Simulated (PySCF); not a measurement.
**GeBH5O6**

The system: GeBH5O6, a molecule; neutral, singlet. The structure, one conformer, was relaxed in the gas phase by PBE0-D3(BJ)/def2-SVP. No frequency run checks that it is a minimum.

SMILES: OB(O)[O][Ge]([OH])([OH])[OH]

Coordinates in Å:
```
O1     -1.044   -0.362    1.710
Ge2    -1.144   -0.508   -0.025
O3     -2.631    0.158   -0.666
O4     -1.079   -2.175   -0.546
O5      0.224    0.386   -0.743
B6      1.419    0.617   -0.137
O7      1.614    0.224    1.168
O8      2.438    1.243   -0.787
H9     -0.112   -0.217    1.948
H10    -2.829    1.035   -0.322
H11    -1.540   -2.309   -1.383
H12     2.500    0.431    1.484
H13     2.193    1.459   -1.693
```

Shieldings: GIAO PBE0/pcSseg-1. Shifts are against computed references at the same level: H TMS (σ 31.27 ppm). Core levels by delta-SCF with SCAN, pcX-2 on the ionised atom and pcseg-1 elsewhere, spin-free X2C; from the vacuum level, for chosen atoms.

Question: Give the shieldings and core levels atom by atom.

Answer: 
| atoms | bonded to | σ (ppm) | δ (ppm) | core level (eV) |
| --- | --- | --- | --- | --- |
| O1 | 1 Ge + 1 H | 276.3 | - | 1s 538.23 |
| Ge2 | 4 O | 1347.2 | - | - |
| O3 | 1 Ge + 1 H | 290.7 | - | 1s 538.71 |
| O4 | 1 Ge + 1 H | 290.0 | - | 1s 538.61 |
| O5 | 1 B + 1 Ge | 214.1 | - | 1s 538.21 |
| B6 | 3 O | 82.3 | - | 1s 198.56 |
| O7 | 1 B + 1 H | 252.6 | - | - |
| O8 | 1 B + 1 H | 245.8 | - | - |
| H9 | 1 O | 27.10 | 4.16 | - |
| H10 | 1 O | 29.82 | 1.45 | - |
| H11 | 1 O | 29.66 | 1.61 | - |
| H12 | 1 O | 28.08 | 3.19 | - |
| H13 | 1 O | 28.09 | 3.18 | - |

Values are those of this one static structure; atoms that internal rotation interchanges would show their mean in an NMR spectrum.

Question: Which of O1, O3, O4, O5 holds its core electrons tightest, and by how much against the loosest?

Answer: O3 (bonded to 1 Ge + 1 H), by 0.50 eV over O5 (bonded to 1 B + 1 Ge).

Question: By CAM-B3LYP/def2-SVPD (TDDFT singlets, Tamm-Dancoff triplets, ionisation by delta-SCF), where does absorption start, and what does vertical ionisation take?

Answer: The lowest singlet lies at 7.48 eV (f 0.012), the strongest of the first 6 at 7.97 eV (f 0.134), the lowest triplet at 7.06 eV; vertical ionisation takes 11.65 eV.

Shieldings and excitations lack spin-orbit coupling, which matters at and next to atoms heavier than Zn.

The 3 runs behind this took 14 min in all, one thread each of Arm Neoverse N1 on a shared host, launched as `OMP_NUM_THREADS=1 python cluster_run.py task.json out`.
